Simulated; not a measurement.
Results of a calculation; reference values are marked as such.
Kinetic energies: the exact non-interacting value of the Kohn-Sham orbitals and orbital-free approximations, as 100 (|E| - |E exact|)/|E exact|, negative where the magnitude is too small. Species: Og [Rn] 5f14 6d10 7s2 7p6; K [Ar] 4s1; Lu3+ [Xe] 4f14; Am+ [Rn] 5f7 7s1. Level of theory: non-relativistic Kohn-Sham, PBE, spin-polarised, spherical densities, point nucleus (a radial shooting solver on a logarithmic mesh with Libxc functionals). Every spin shell is full or empty, so the densities are truly spherical. Functionals are evaluated on that one density, not self-consistently.

functional,Og,K,Lu3+,Am+
exact (hartree),46322.7,599.071,13850.4,27694.8
Thomas-Fermi,-4.08,-6.99,-4.86,-4.35
von Weizsacker,-68.94,-42.49,-63.09,-66.59
TF + vW,+26.98,+50.53,+32.05,+29.06
TF + vW/9,-0.63,-0.60,-0.76,-0.64
TF + vW/5,+2.13,+4.52,+2.52,+2.33
LC94,+0.03,+0.13,-0.04,+0.04
APBEK,+0.04,+0.25,-0.01,+0.06
revAPBEK,+0.15,+0.57,+0.13,+0.19
Perdew 92,-0.62,-0.58,-0.75,-0.63
Thakkar,-0.89,-0.14,-0.80,-0.81
Pearson,-0.74,-1.40,-0.93,-0.77
LKT,+13.75,+28.51,+16.62,+14.93
PG1,+10.68,+22.94,+12.96,+11.62
DePristo-Kress,-0.21,+0.06,-0.25,-0.19
Ernzerhof,-0.46,-0.05,-0.53,-0.45

Time and hardware: 4 timed runs behind this took 0.23 to 0.55 s of wall time each, on one thread (processor not recorded).
